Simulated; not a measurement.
The program was given this input:
Input:
```yaml
crystal:
  periodic: [false, false, false]
  atoms:
    - {symbol: B, position_ang: [-0.00000000, -0.00000000, -0.19417233]}
    - {symbol: H, position_ang: [0.00000000, 0.00000000, 0.97086163]}
basis:
  gaussian:
    orbitals: def2-SVP
hamiltonian:
  xc: pbe
```

Task: What does this run give for the number of basis functions, total energy?

Result: 
```
Quantity                           Value
-------------------------  -------------
number of basis functions             19
total energy               -25.205009 Ha
```
